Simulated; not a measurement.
The einsteinium ion Es56+, 43 electrons, occupied as [Kr] 4d7.

Calculated with a radial shooting solver on a logarithmic mesh with Libxc functionals: Dirac Kohn-Sham, relativistic LDA (MacDonald-Vosko exchange, VWN5 correlation), spin-unpolarised, spherical densities, finite nucleus; open shells fill j = l - 1/2 first; Fermi nuclear charge, rms radius 5.85 fm (estimated from 0.836 A^(1/3) + 0.57 fm).

Energy parts (eV):
total: -857212.79
kinetic: 1106330.17
electron-nucleus: -2122866.18
Hartree: 167973.99
exchange-correlation: -8650.78

Orbitals (lengths in bohr, moments of r in powers of bohr; r(max) is where P^2 peaks):
| orbital | occ. | eigenvalue (eV) | r(max) |
|---|---|---|---|
| 1s1/2 | 2 | -140458.6 | 0.007116 |
| 2s1/2 | 2 | -29442.14 | 0.04349 |
| 2p1/2 | 2 | -28606.40 | 0.03032 |
| 2p3/2 | 4 | -23149.97 | 0.04016 |
| 3s1/2 | 2 | -9769.309 | 0.1227 |
| 3p1/2 | 2 | -9388.891 | 0.1129 |
| 3p3/2 | 4 | -8077.309 | 0.1319 |
| 3d3/2 | 4 | -7491.335 | 0.1006 |
| 3d5/2 | 6 | -7233.972 | 0.1055 |
| 4s1/2 | 2 | -4440.850 | 0.2623 |
| 4p1/2 | 2 | -4268.140 | 0.2563 |
| 4p3/2 | 4 | -3839.610 | 0.2870 |
| 4d3/2 | 4 | -3576.975 | 0.2698 |
| 4d5/2 | 3 | -3492.734 | 0.2779 |

The highest occupied level is 4d5/2 at -3492.7 eV. For comparison, the ionisation energy in NIST's Atomic Spectra Database is 3535 eV (theoretical). In exact Kohn-Sham theory the highest level is minus the ionisation energy, but local and semilocal functionals leave it too shallow, through self-interaction and a potential that decays too fast; potentials with the right tail come closer.

Beside tabulated values, note that spin-unpolarised runs miss the spin-polarisation part of the exchange energy of open shells.

Cost: the run behind this took 0.1 s (wall time) on one thread (processor not recorded).
